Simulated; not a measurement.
Input for the program:
Input:
```yaml
crystal:
  periodic: [false, false, false]
  atoms:
    - {symbol: I, position_ang: [-0.00000000, -0.00000000, -0.03003641]}
    - {symbol: H, position_ang: [0.00000000, 0.00000000, 1.59192986]}
basis:
  gaussian:
    orbitals: 6-311G__.json
hamiltonian:
  xc: {name: wB97X-V}
total_charge: 1
magnetization: {spin_polarized: true, initial_magnetization: 1}
```
The basis file holds 6-311G** in the JSON format of the Basis Set Exchange.

What does this run give for the total energy, number of basis functions, <S^2>?


```
Property                             Value
-------------------------  ---------------
total energy               -6919.304516 Ha
number of basis functions               68
<S^2>                                0.752
```
